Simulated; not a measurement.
A made-up structure of CHBOS, closed shell:

```
5
angstrom
B 1.1114 -1.6651 1.8128
C -0.4226 1.3918 -1.3683
O -0.5729 -0.5822 -1.0819
S -0.0485 -0.9482 0.5040
H -0.1162 1.7111 -0.4051
```

It is relaxed with PBE-D4/def2-SVP and then PBE0-D4/def2-TZVP. Atoms count as bonded within 1.22 times the sum of their covalent radii (H–H: 0.88 Å). The end point is not checked to be a true minimum.

**Question.** Does its bonding change? (A judgement: the text doesn't fix the answer.)

**Answer.** Computed: Yes. Formed: C2–O3; broken: O3–S4.

Where it ends: The first stage lowers the energy by 5.71 eV in 18 steps. It ends as a complex of CHO ([CH][O]) + BS:
B1  (1.016, -1.723, 2.078)
C2  (-0.546, 1.157, -1.315)
O3  (-0.737, 0.026, -1.386)
S4  (0.250, -1.351, 0.654)
H5  (-0.033, 1.798, -0.569)
(Å)

Labels in which every atom is bracketed show which atoms are joined, not bond orders.

For scale, one of the runs: PBE0-D4/def2-TZVP relaxation, 136 basis functions, launched by `dft run in.yaml --threads 2 --pin off --events-out ev --progress --plain --max-ram 4352MiB`. Hardware: 2 CPU threads of an Arm Neoverse V2, shared host. Wall time about 22 s.
